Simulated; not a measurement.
Charge is removed step by step from the 7s down level of neutral plutonium, starting from [Rn] 5f6 7s(up 1, down 1). Calculated with a radial shooting solver on a logarithmic mesh with Libxc functionals: scalar-relativistic Kohn-Sham, PBE, spin-polarised, spherical densities, finite nucleus; open shells are filled with parallel spins first (spin-orbit coupling, left out, can overturn this in heavy ions); Fermi nuclear charge, rms radius 5.8948 fm.

[
 {"removed (e)": "0", "E - E(0) (eV)": "0.000", "eigenvalue (eV)": "-3.563", "E minus straight line (eV)": "0.000"},
 {"removed (e)": "0.25", "E - E(0) (eV)": "1.025", "eigenvalue (eV)": "-4.647", "E minus straight line (eV)": "-0.419"},
 {"removed (e)": "0.5", "E - E(0) (eV)": "2.325", "eigenvalue (eV)": "-5.763", "E minus straight line (eV)": "-0.564"},
 {"removed (e)": "0.75", "E - E(0) (eV)": "3.908", "eigenvalue (eV)": "-6.920", "E minus straight line (eV)": "-0.425"},
 {"removed (e)": "1", "E - E(0) (eV)": "5.777", "eigenvalue (eV)": "-7.887", "E minus straight line (eV)": "0.000"}
]

Removing the whole electron costs 5.777 eV by Delta-SCF, against 3.563 eV from minus the eigenvalue at the starting occupation. Slater's transition state (half an electron removed) gives 5.763 eV. Integrating minus the eigenvalue over the occupation (Janak's theorem) gives 5.770 eV. In this scalar-relativistic scheme the density is built from large components alone, so the theorem holds only approximately. The mean slope of the eigenvalue, de/dn, is 4.32 eV per electron. Ionisation energy of Pu in the NIST Atomic Spectra Database: 6.026 eV (measured).

Timing: 5 timed runs behind this needed 0.36 to 0.38 s of wall time each (median 0.37 s), on one thread (processor not recorded).
